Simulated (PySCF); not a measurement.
A PySCF script (with the pyscf-properties extension) for the NMR shieldings of `InChI=1S/C6H7FNP/c7-5-2-1-3-6(4-5)9-8/h1-4,9H,8H2/p+1`, on a GFN2-xTB geometry:

```python
import basis_set_exchange as bse
import numpy as np
from pyscf import gto, dft
from pyscf.prop import nmr

atoms = """
N     2.752721    0.757333    0.496879
P     1.931414   -0.612354    0.156000
C     0.176600   -0.273570    0.162361
C    -0.723149   -1.275582    0.527391
C    -2.082386   -1.011977    0.499391
C    -2.548559    0.233366    0.111827
C    -1.636403    1.215360   -0.252114
F    -2.075930    2.413620   -0.626385
C    -0.271122    0.984443   -0.238279
H     2.465275    1.297801    1.307395
H     3.758358    0.775542    0.360752
H     2.411045   -0.995126   -1.077026
H     2.173640   -1.691925    0.992537
H    -0.362064   -2.246940    0.832135
H    -2.783941   -1.780589    0.782687
H    -3.603871    0.455267    0.086402
H     0.411373    1.767359   -0.534017
"""
names = dict.fromkeys(["N", "P", "C", "F", "H"], "pcSseg-1")
basis = {el: gto.basis.parse(bse.get_basis(n, elements=[el], fmt="nwchem")) for el, n in names.items()}
mol = gto.M(atom=atoms, basis=basis, charge=1, verbose=0)
mf = dft.RKS(mol, xc="PBE0")
mf.grids.level = 2
mf.grids.alignment = dft.numint.BLKSIZE   # the property module wants whole blocks of grid points
mf.conv_tol = 1e-9
mf.kernel()

calc = nmr.RKS(mf)   # GIAO
C = mf.mo_coeff
Co = C[:, mf.mo_occ > 0]
resp = mf.gen_response(singlet=True, hermi=2)
def vind(x):   # induced exchange potential for any number of trial vectors
    d = np.einsum("pi,xij,qj->xpq", C, 2 * x.reshape(-1, C.shape[1], Co.shape[1]), Co, optimize=True)
    return np.einsum("xpq,pi,qj->xij", resp(d - d.transpose(0, 2, 1)), C, Co, optimize=True).ravel()
mo1, _ = nmr.rhf.solve_mo1(calc, with_cphf=vind)
sigma = calc.kernel(mo1)
for i, s in enumerate(sigma):   # ppm
    w = np.linalg.eigvalsh((s + s.T) / 2)
    print("%2d %-2s iso %8.1f  s11 %8.1f  s22 %8.1f  s33 %8.1f" % (i, mol.atom_pure_symbol(i), w.mean(), *w))
```

Problem. What are the results?

Solution. 
```
 0 N  iso    254.8  s11    212.2  s22    243.8  s33    308.3
 1 P  iso    346.9  s11    263.3  s22    344.3  s33    433.1
 2 C  iso     75.4  s11    -20.8  s22     87.2  s33    159.9
 3 C  iso     53.2  s11    -57.2  s22     36.8  s33    179.9
 4 C  iso     45.1  s11    -62.3  s22     18.9  s33    178.7
 5 C  iso     49.5  s11    -40.4  s22     19.4  s33    169.7
 6 C  iso     11.7  s11    -77.8  s22     22.7  s33     90.1
 7 F  iso    265.5  s11    174.7  s22    259.3  s33    362.6
 8 C  iso     61.5  s11    -31.2  s22     39.3  s33    176.3
 9 H  iso     29.2  s11     21.7  s22     26.4  s33     39.5
10 H  iso     28.9  s11     20.7  s22     23.9  s33     42.2
11 H  iso     24.1  s11     20.5  s22     22.2  s33     29.7
12 H  iso     24.2  s11     19.0  s22     22.6  s33     31.0
13 H  iso     23.9  s11     20.1  s22     23.5  s33     28.2
14 H  iso     23.3  s11     19.7  s22     24.1  s33     26.1
15 H  iso     23.3  s11     19.8  s22     23.6  s33     26.5
16 H  iso     23.6  s11     18.8  s22     22.8  s33     29.2
```

These numbers come from an equivalent density-fitted implementation of the same equations, which agrees with the script to about 0.01 ppm for H and up to a few tenths of a ppm for heavy atoms, so last digits may differ.

Problem. Turn these shieldings into chemical shifts. References, each an isolated molecule treated in the same way: ¹⁵N (σ = 267.73 ppm) vs NH3; ³¹P (σ = 318.38 ppm) vs H3PO4; TMS for ¹³C (σ = 186.93 ppm) and ¹H (σ = 31.72 ppm); CFCl3 for ¹⁹F (σ = 170.95 ppm).

Solution. Averaging equivalent atoms: N 0: 13.0; P 1: -28.5; C 6: 175.3; C 4: 141.8; C 5: 137.4; C 3: 133.8; C 8: 125.4; C 2: 111.5; F 7: -94.6; H 14: 8.45; H 15: 8.43; H 16: 8.11; H 13: 7.77; H 11/12: 7.56; H 9/10: 2.65 ppm. Unscaled 19F shifts against computed CFCl3 carry errors that often reach 10 to 50 ppm. Experimental scales use liquid or dissolved standards, which lie at an offset from isolated NH3 (liquid NH3: subtract about 20 ppm) and H3PO4.

Size and cost of the density-fitted run: 200 basis functions, 26 s wall time on 1 thread of an Arm Neoverse V2, shared host; peak memory 0.92 GiB.
